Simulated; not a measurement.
Cl2O2W, charge +1, doublet (typed; the unrestricted solution is spin-contaminated), geometry from GFN2-xTB (such geometries of metal compounds can be far from the true shape) (the multiplicity is a formal guess) (core potentials on W), with bond 3-1 at 1.8 times its length.

The program was given this input:
Input:
```yaml
crystal:
  periodic: [false, false, false]
  atoms:
    - {symbol: W, position_ang: [0.20214214, -0.04016039, 0.06643374]}
    - {symbol: O, position_ang: [1.45911084, -0.60086055, -0.92435281]}
    - {symbol: O, position_ang: [1.21100742, 0.31915601, 2.92499362]}
    - {symbol: Cl, position_ang: [-0.51668921, 1.83426238, -0.68033334]}
    - {symbol: Cl, position_ang: [-1.40874539, -1.45172859, 0.04754189]}
basis:
  gaussian:
    orbitals: def2-TZVP
hamiltonian:
  xc: hf
total_charge: 1
magnetization: {spin_polarized: true, initial_magnetization: 1}
```

Task: What is the computed total energy (HF/def2-TZVP)?

Result: -1134.9398 Eh

Task: What number of basis functions does HF/def2-TZVP give?

Result: 176

Task: What <S^2> does HF/def2-TZVP give?

Result: 2.029
